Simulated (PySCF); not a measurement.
**Ionisation energy of Es⁷⁰⁺ by level of theory**

Es⁷⁰⁺ [Ar] 3d10 4s1 [4s1/2^1, M_J = 1/2] → Es⁷¹⁺ [Ar] 3d10, as a difference of total energies. Computed with PySCF 2.14 in an uncontracted even-tempered set (15 s from 14 bohr⁻², ratio 2.8; 14 p from 19 bohr⁻², ratio 2.8; 8 d from 33 bohr⁻², ratio 2.8; 4 f from 71 bohr⁻², ratio 3), with the two-component X2C-1e Hamiltonian. Correlated levels: [Ne] frozen; the 76 highest virtual spinors dropped. "Screened" scales the spin-orbit matrix elements by Boettger's factors to mimic the two-electron term; Breit and QED terms are absent.

| method | ionisation energy (eV) |
| --- | --- |
| GHF (spin-free) | 5655.7 |
| GMP2 (spin-free) | 5657.1 |
| GHF (screened spin-orbit) | 5653.4 |
| GMP2 (screened spin-orbit) | 5654.8 |

Breit and QED terms and the two-electron picture change are absent.

For comparison: 5690 ± 60 eV (theoretical estimate listed by NIST; NIST Atomic Spectra Database, ionization energies).
